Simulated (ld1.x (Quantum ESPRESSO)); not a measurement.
# Building the RRKJ potential for lead (PW91, scalar-relativistic).

ld1.x (Quantum ESPRESSO) 7.5 was run on this input:

```
&input
   title='Pb', zed=82., rel=1, dft='PW91', iswitch=3,
   config='[Xe] 4f14 5d10 6s2 6p2 6d-2',
   nld=3, rlderiv=2.45, eminld=-3.0, emaxld=5.0, deld=0.02
 /
 &inputp
   pseudotype=2, tm=.false., lloc=0,
   nlcc=.false.,
   file_pseudopw='Pb.UPF', file_wfcaegen='ae.wfc', file_wfcncgen='nc.wfc', file_beta='beta', file_chi='chi'
 /
3
6P  2  1   2.00   0.00  2.00  2.00  0.0
6D  3  2  -2.00   0.35  2.25  2.25  0.0
6S  1  0   2.00   0.00  2.15  2.15  0.0
 &test
   configts(1)='6s2 6p2'
 /
```

Command:

```bash
ld1.x < Pb.in > Pb.out
```

Output (shortened: banner, matrices, multipoles, cross overlaps and the repeated all-electron block are left out):

```
[... start of the log left out ...]
     s(1S/1S) =  1.000000  <r> =   0.0160  <r2> =    0.0004  r(max) =   0.0099
     s(2S/2S) =  1.000000  <r> =   0.0676  <r2> =    0.0054  r(max) =   0.0575
     s(2P/2P) =  1.000000  <r> =   0.0614  <r2> =    0.0046  r(max) =   0.0476
     s(3S/3S) =  1.000000  <r> =   0.1745  <r2> =    0.0348  r(max) =   0.1601
     s(3P/3P) =  1.000000  <r> =   0.1765  <r2> =    0.0361  r(max) =   0.1622
     s(4S/4S) =  1.000000  <r> =   0.3842  <r2> =    0.1665  r(max) =   0.3609
     s(4P/4P) =  1.000000  <r> =   0.4100  <r2> =    0.1909  r(max) =   0.3842
     s(3D/3D) =  1.000000  <r> =   0.1599  <r2> =    0.0299  r(max) =   0.1311
     s(5S/5S) =  1.000000  <r> =   0.8532  <r2> =    0.8156  r(max) =   0.7932
     s(5P/5P) =  1.000000  <r> =   0.9768  <r2> =    1.0765  r(max) =   0.8766
     s(4D/4D) =  1.000000  <r> =   0.4310  <r2> =    0.2143  r(max) =   0.3890
     s(4F/4F) =  1.000000  <r> =   0.4538  <r2> =    0.2467  r(max) =   0.3476
     s(5D/5D) =  1.000000  <r> =   1.3054  <r2> =    1.9876  r(max) =   1.0707
     s(6S/6S) =  1.000000  <r> =   2.3084  <r2> =    6.0574  r(max) =   1.9509
     s(6P/6P) =  1.000000  <r> =   3.3697  <r2> =   13.3164  r(max) =   2.6334

     ------------------------ End of All-electron run ------------------------

     --------------------- Generating NC pseudopotential ---------------------

      Generating local pot.: lloc=0, matching radius rcloc =   2.1500

      Wfc   6P  rcut= 2.000  Estimated cut-off energy=       42.17 Ry
      This function has    0 nodes for 0 < r <    2.000
     Message from routine compute phi:
     negative determinant

      ld=   1.517002 f2ae  0.400257 faenor  0.245349
           2        1282        1281   98.818096677748585

 %%%%%%%%%%%%%%%%%%%%%%%%%%%%%%%%%%%%%%%%%%%%%%%%%%%%%%%%%%%%%%%%%%%%%%%%%%%%%%
     Error in routine compute_chi (1):
     n is too large
 %%%%%%%%%%%%%%%%%%%%%%%%%%%%%%%%%%%%%%%%%%%%%%%%%%%%%%%%%%%%%%%%%%%%%%%%%%%%%%

     stopping ...
```

The run stopped because the Bessel-function wave could not be built (negative determinant in compute_phi), and the routine for χ then failed on it.

The run took about 0.11 s on one core of a shared server CPU.
